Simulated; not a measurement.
Reactions of C$_{2}$H$_{4}$FIn, SMILES `C=[CH][InH][F]`.

Computed with an electronic-structure code on PBE0-D4/def2-TZVP structures; ΔE is electronic, products minus reactants. CBS: MP2 limit from def2 TZ/QZ plus the TZ coupled-cluster correction, frozen cores. This one scheme is used for every species, atoms too. DFT in def2-TZVPP. B3LYP here is the variant with VWN-RPA as its local correlation; programs differ in this. No spin–orbit coupling; open shells (•) take unrestricted orbitals. Spin–orbit coupling would lower the free atoms: a little for C, F; strongly for In. def2 core potentials past Kr. For I, In, Se, Te outer-core shells are correlated without core-valence functions, so the limit isn't a true one: a few kJ/mol of doubt a bond, and 10 to 20 or more in all where bonds break to atoms. Scalar relativity is left out up to krypton. One conformer a species, not always the lowest.

```tsv
reaction	CCSD(T)/CBS(def2) (kJ/mol)
`C=[CH][InH][F]` + `OC=S` → `O[C](=S)[InH][F]` + ethylene	-17
`C=[CH][InH][F]` + H₂ → `C=[CH][InH2]` + H–F	67
`C=[CH][InH][F]` → 2 C• + F• + 4 H• + In•	?
`C=[CH][InH][F]` + `OCCO` → `C=COCCO` + `[F][InH2]`	?
`C=[CH][InH][F]` + `[SiH3][TeH]` → `C=C[Te][SiH3]` + `[F][InH2]`	?
`C=[CH][InH][F]` + HCl → `C=[CH][InH][Cl]` + H–F	-58
`C=[CH][InH][F]` + H–F → `[F][InH][F]` + ethylene	-63
`C=[CH][InH][F]` + H₂S → `[F][InH][SH]` + ethylene	-100
`C=[CH][InH][F]` + H₂Se → `[F][InH][SeH]` + ethylene	-122
`C=[CH][InH][F]` + HI → `[F][InH][I]` + ethylene	-155
```

**Question.** Fill in the missing values. (Estimate.)

**Answer.** The calculation gave: `C=[CH][InH][F]` → 2 C• + F• + 4 H• + In•: +2805.1 kJ/mol; `C=[CH][InH][F]` + `OCCO` → `C=COCCO` + `[F][InH2]`: +37.7 kJ/mol; `C=[CH][InH][F]` + `[SiH3][TeH]` → `C=C[Te][SiH3]` + `[F][InH2]`: +25.9 kJ/mol.

Largest T1 diagnostic: 0.019, for `O[C](=S)[InH][F]`.

Wall times of runs on species here (2 to 14 atoms): PBE0-D4/def2-TZVPP single point (21 runs), 0.05 to 7 s each on 2 to 4 threads, plus one NVIDIA H100 GPU for one of the runs; PBE0-D4/def2-TZVP vibrational analysis (18 runs), 0.15 s to 4.8 min each on 2 to 4 threads. They ran on various AMD EPYC, Arm Neoverse and Intel Xeon processors (where recorded). Some hosts and some GPUs were shared, so the times are rough. The program was a development build.
